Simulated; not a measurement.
Species: Ac. Configuration: [Rn] 6d1 7s2.

All-electron calculation, non-relativistic Kohn-Sham, TPSS, spin-polarised, spherical densities, point nucleus; open shells are filled with parallel spins first (spin-orbit coupling, left out, can overturn this in heavy ions); meta-GGA in the generalised Kohn-Sham scheme; relativity is left out, which matters for an element this heavy. Program: a radial shooting solver on a logarithmic mesh with Libxc functionals.

Energy parts (hartree):
| part | energy |
|---|---|
| total | -23725.6408 |
| kinetic | 23720.6854 |
| electron-nucleus | -56295.6577 |
| Hartree | 9261.2090 |
| exchange-correlation | -411.8775 |

Orbitals (lengths in bohr, moments of r in powers of bohr):
orbital	occ.	eigenvalue (hartree)	<r^2>
1s down	1	-3447.122	0.0003856
1s up	1	-3447.122	0.0003856
2s up	1	-593.1557	0.005940
2s down	1	-593.1552	0.005940
2p up	3	-572.9691	0.004367
2p down	3	-572.9687	0.004367
3s up	1	-147.4952	0.03599
3s down	1	-147.4950	0.03599
3p up	3	-137.7296	0.03291
3p down	3	-137.7294	0.03291
3d up	5	-119.5564	0.02500
3d down	5	-119.5560	0.02500
4s up	1	-36.31018	0.1640
4s down	1	-36.30995	0.1640
4p up	3	-31.86082	0.1655
4p down	3	-31.86053	0.1655
4d up	5	-23.61149	0.1663
4d down	5	-23.61106	0.1663
4f up	7	-12.27241	0.1622
4f down	7	-12.27189	0.1622
5s up	1	-7.76555	0.7190
5s down	1	-7.76409	0.7191
5p up	3	-6.10227	0.7933
5p down	3	-6.10094	0.7934
5d up	5	-3.23680	1.027
5d down	5	-3.23548	1.026
6s up	1	-1.20761	3.648
6s down	1	-1.19618	3.619
6p up	3	-0.75658	4.656
6p down	3	-0.74140	4.616
6d up	1	-0.14139	11.56
7s up	1	-0.12590	26.55
6d down	0	-0.12305	12.03
7s down	1	-0.11557	27.74

The highest occupied level is 7s down at -3.145 eV. The configuration is held as typed, so some empty levels lie below it. The spin density at the nucleus is -0.2212 e/bohr^3 (1s 0.0008, 2s -0.0253, 3s -0.0198, 4s 0.0219, 5s 0.0687, 6s -0.8856, 7s 0.6182). Summed over all electrons, <r^2> = 123.2 bohr^2, which gives a Langevin (diamagnetic) susceptibility term of -97.6 x 10^-6 cm^3/mol. Virial ratio -V/T = 2.00021.

The run behind this took 0.34 s of wall time on one thread (processor not recorded).
